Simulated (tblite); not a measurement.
C5H13NSi.
Atom-mapped SMILES: `[CH3:1][NH:2][Si@H:3]1[CH2:4][C@H:5]([CH3:6])[CH2:7]1` (hydrogens: H8, H9, H10 on C1; H11 on N2; H12 on Si3; H13, H14 on C4; H15 on C5; H16, H17, H18 on C6; H19, H20 on C7)

Computed with GFN2-xTB (tblite), gas phase: L-BFGS steps from a force-field or distance-geometry start until the largest atomic force falls under 0.01 eV/Å.

Step 15: E = -597.8569 eV
```
atom  x, y, z in Å  |  force x, y, z in eV/Å
C1      3.1607    0.3286    0.5002    0.056   0.007   0.023
N2      1.9534    0.6774   -0.2156    0.079   0.042  -0.004
Si3     0.8179   -0.4959   -0.7627    0.066  -0.072  -0.049
C4     -0.4812   -0.9901    0.5559   -0.015  -0.004   0.059
C5     -1.3444    0.2018    0.0945    0.002   0.023   0.008
C6     -2.8396    0.0031    0.2179   -0.010  -0.048  -0.023
C7     -0.7840    0.3610   -1.3305   -0.006   0.023   0.038
H8      3.7800    1.2148    0.6441   -0.009  -0.009  -0.039
H9      2.9637   -0.1156    1.4834   -0.009   0.026  -0.022
H10     3.7245   -0.3931   -0.0872   -0.039  -0.030  -0.019
H11     1.5420    1.5202    0.1577    0.035   0.062  -0.001
H12     1.5310   -1.4691   -1.5820   -0.016  -0.028   0.026
H13    -0.2148   -0.9560    1.6106    0.007  -0.043   0.023
H14    -1.0019   -1.9282    0.3761    0.037  -0.019  -0.021
H15    -1.0629    1.0836    0.6744   -0.011   0.073   0.055
H16    -3.1025   -0.1319    1.2676   -0.098   0.028  -0.089
H17    -3.3710    0.8663   -0.1823   -0.034  -0.060   0.063
H18    -3.1433   -0.8830   -0.3356   -0.071  -0.008  -0.009
H19    -1.3386   -0.2609   -2.0294   -0.018   0.013  -0.006
H20    -0.7939    1.3778   -1.7111    0.054   0.025  -0.012
```

Step 16: E = -597.8591 eV
```
atom  x, y, z in Å  |  force x, y, z in eV/Å
C1      3.1618    0.3278    0.4987    0.044   0.002   0.005
N2      1.9550    0.6783   -0.2161    0.041   0.028  -0.022
Si3     0.8185   -0.4966   -0.7588    0.029  -0.019  -0.017
C4     -0.4822   -0.9925    0.5595   -0.039   0.038   0.022
C5     -1.3460    0.2010    0.0961   -0.007   0.032   0.036
C6     -2.8438    0.0013    0.2168    0.047  -0.033  -0.034
C7     -0.7821    0.3623   -1.3290   -0.030   0.012   0.059
H8      3.7817    1.2130    0.6379    0.018   0.005  -0.020
H9      2.9648   -0.1152    1.4819   -0.007   0.030  -0.004
H10     3.7218   -0.3965   -0.0888   -0.029  -0.032  -0.021
H11     1.5478    1.5269    0.1488    0.040   0.048   0.005
H12     1.5361   -1.4643   -1.5763    0.001  -0.068  -0.002
H13    -0.2160   -0.9590    1.6148   -0.005  -0.043   0.001
H14    -1.0040   -1.9299    0.3769    0.052  -0.007  -0.011
H15    -1.0661    1.0833    0.6782   -0.018   0.043   0.035
H16    -3.1094   -0.1329    1.2670   -0.084   0.015  -0.130
H17    -3.3746    0.8667   -0.1831   -0.014  -0.105   0.064
H18    -3.1412   -0.8860   -0.3403   -0.087   0.031   0.021
H19    -1.3385   -0.2575   -2.0297    0.002   0.029   0.008
H20    -0.7886    1.3806   -1.7084    0.048  -0.007   0.005
```

Step 17: E = -597.8617 eV
```
atom  x, y, z in Å  |  force x, y, z in eV/Å
C1      3.1637    0.3270    0.4970    0.015  -0.001  -0.024
N2      1.9575    0.6800   -0.2171   -0.013   0.011  -0.040
Si3     0.8197   -0.4975   -0.7546   -0.018   0.050   0.027
C4     -0.4837   -0.9944    0.5638   -0.039   0.072  -0.026
C5     -1.3480    0.2007    0.0987   -0.012   0.032   0.059
C6     -2.8478   -0.0013    0.2149    0.084  -0.012  -0.038
C7     -0.7805    0.3639   -1.3261   -0.036   0.000   0.065
H8      3.7842    1.2112    0.6304    0.053   0.018   0.000
H9      2.9658   -0.1142    1.4801   -0.001   0.034   0.017
H10     3.7183   -0.4011   -0.0911   -0.015  -0.031  -0.017
H11     1.5553    1.5353    0.1387    0.049   0.019   0.005
H12     1.5418   -1.4604   -1.5698    0.015  -0.104  -0.027
H13    -0.2175   -0.9633    1.6197   -0.020  -0.036  -0.017
H14    -1.0052   -1.9321    0.3774    0.061   0.013  -0.001
H15    -1.0702    1.0838    0.6832   -0.029   0.003   0.011
H16    -3.1192   -0.1338    1.2640   -0.062  -0.010  -0.133
H17    -3.3791    0.8652   -0.1828    0.000  -0.120   0.041
H18    -3.1405   -0.8890   -0.3453   -0.092   0.056   0.039
H19    -1.3383   -0.2530   -2.0298    0.023   0.046   0.030
H20    -0.7813    1.3836   -1.7052    0.037  -0.040   0.027
```

Q: Estimate the geometry and energy of step 18. (The exact step hangs on the optimiser's Hessian estimate; all steps are aligned on step 17, rigid shifts and turns removed.)

A: E = -597.8649 eV, largest force 0.130 eV/Å
```
atom  x, y, z in Å  |  force x, y, z in eV/Å
C1      3.1664    0.3260    0.4944   -0.020   0.000  -0.053
N2      1.9608    0.6826   -0.2191   -0.061  -0.007  -0.049
Si3     0.8208   -0.4980   -0.7490   -0.055   0.103   0.058
C4     -0.4863   -0.9955    0.5691   -0.015   0.087  -0.068
C5     -1.3507    0.2010    0.1028   -0.013   0.024   0.067
C6     -2.8515   -0.0049    0.2119    0.087   0.010  -0.032
C7     -0.7791    0.3661   -1.3212   -0.023  -0.010   0.055
H8      3.7883    1.2091    0.6209    0.086   0.018   0.019
H9      2.9671   -0.1121    1.4781    0.007   0.041   0.030
H10     3.7137   -0.4074   -0.0941    0.001  -0.023  -0.008
H11     1.5656    1.5460    0.1264    0.055  -0.018   0.003
H12     1.5488   -1.4574   -1.5619    0.014  -0.120  -0.034
H13    -0.2194   -0.9696    1.6253   -0.036  -0.020  -0.031
H14    -1.0051   -1.9344    0.3779    0.061   0.036   0.005
H15    -1.0760    1.0847    0.6898   -0.039  -0.031  -0.007
H16    -3.1329   -0.1352    1.2577   -0.031  -0.047  -0.091
H17    -3.3850    0.8612   -0.1817    0.008  -0.095  -0.011
H18    -3.1415   -0.8916   -0.3510   -0.084   0.058   0.040
H19    -1.3377   -0.2464   -2.0294    0.038   0.055   0.054
H20    -0.7713    1.3865   -1.7008    0.019  -0.061   0.054
```

The energy changes by -0.0032 eV. The first-order estimate −F·Δx gives -0.0044 eV and the mean of the old and new forces, exact on a quadratic surface, -0.0032 eV. The step makes an angle of 71° with the force vector and moves no atom by more than 0.019 Å.

The cost below is that of the whole relaxation. On Intel Xeon at 2.50 GHz, one thread, on a shared host, this took 3.9 s of wall time.
